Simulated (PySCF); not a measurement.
# NMR parameters of InMe2(sacsac)

InMe2(sacsac), C7H13InS2, point group C1.

Geometry:
```tsv
atom	x (Å)	y (Å)	z (Å)
In1	2.039	0.080	0.189
C2	1.885	-0.841	2.137
H3	0.824	-0.916	2.414
H4	2.413	-0.249	2.899
H5	2.318	-1.853	2.116
C6	3.659	0.823	-1.027
H7	3.342	0.851	-2.079
H8	4.553	0.189	-0.937
H9	3.923	1.844	-0.712
S10	0.257	1.951	0.172
C11	-1.271	1.231	0.189
C12	-2.386	2.154	0.613
C13	-1.683	-0.057	-0.186
C14	-1.075	-1.102	-0.891
C15	-1.997	-2.202	-1.349
S16	0.539	-1.339	-1.353
H17	-2.945	1.703	1.449
H18	-2.002	3.131	0.931
H19	-3.098	2.299	-0.214
H20	-2.756	-0.216	-0.034
H21	-3.005	-1.825	-1.577
H22	-2.090	-2.949	-0.543
H23	-1.587	-2.718	-2.227
```

GIAO calculations in PySCF 2.14 on the PBE0-D3(BJ)/def2-SVP structure: isolated species, scalar relativity only through the core potential, equivalent atoms averaged; basis pcSseg-1 (def2-TZVP on In).

**Question.** Give the isotropic shieldings (ppm) with KT2, PBE0.

**Answer.** 
```tsv
atoms	environment	KT2	PBE0
S10/S16	sulfur bonded to C, In	318	292
C11/C14	carbon bonded to 2 C, S	-4.4	-25.6
C13	carbon bonded to 2 C, H	55.2	48.7
C12/C15	carbon bonded to C, 3 H	141.9	142.8
C2/C6	carbon bonded to In, 3 H	190.0	193.6
H20	hydrogen on a carbon bonded to 2 C	24.10	24.05
H17/H18/H19/H21/H22/H23	hydrogen on a carbon bonded to C	28.63	28.67
H3/H4/H5/H7/H8/H9	hydrogen on a carbon bonded to In	31.12	31.30
HOMO–LUMO gap (eV)	–	2.20	3.75
```

**Question.** And the chemical shifts, against references computed in the same way?

**Answer.** 
| atoms | nucleus, reference | KT2 | PBE0 |
| --- | --- | --- | --- |
| S10/S16 | ³³S, CS2 | 200 | 203 |
| C11/C14 | ¹³C, TMS | 187.6 | 210.0 |
| C13 | ¹³C, TMS | 128.0 | 135.7 |
| C12/C15 | ¹³C, TMS | 41.3 | 41.6 |
| C2/C6 | ¹³C, TMS | -6.7 | -9.2 |
| H20 | ¹H, TMS | 7.08 | 7.22 |
| H17/H18/H19/H21/H22/H23 | ¹H, TMS | 2.54 | 2.59 |
| H3/H4/H5/H7/H8/H9 | ¹H, TMS | 0.06 | -0.04 |

**Question.** Which part of the shielding of S10/S16 depends on the functional?

**Answer.** Diamagnetic: KT2 1064, PBE0 1062 ppm; paramagnetic: KT2 -746, PBE0 -769 ppm. The diamagnetic part, set mainly by inner electrons, hardly moves; the paramagnetic part goes with low-lying magnetically allowed excitations and carries the spread.

In is described by an effective core potential, so it has no shielding of its own here; spin–orbit effects on the atoms bonded to it, which can be large, are absent, and the values of these neighbours are rough. The averaged S atoms aren't alike in the static structure (σ from 305 to 332 ppm); the average presumes fast exchange among these sites.

Wall times with 23 atoms in the input: KT2/pcSseg-1 In:def2-TZVP NMR shielding, 2.1 min; PBE0/pcSseg-1 In:def2-TZVP NMR shielding, 2.2 min. They ran on one thread of Arm Neoverse V1. Each time covers all that its run computed. The hosts were shared with other jobs.
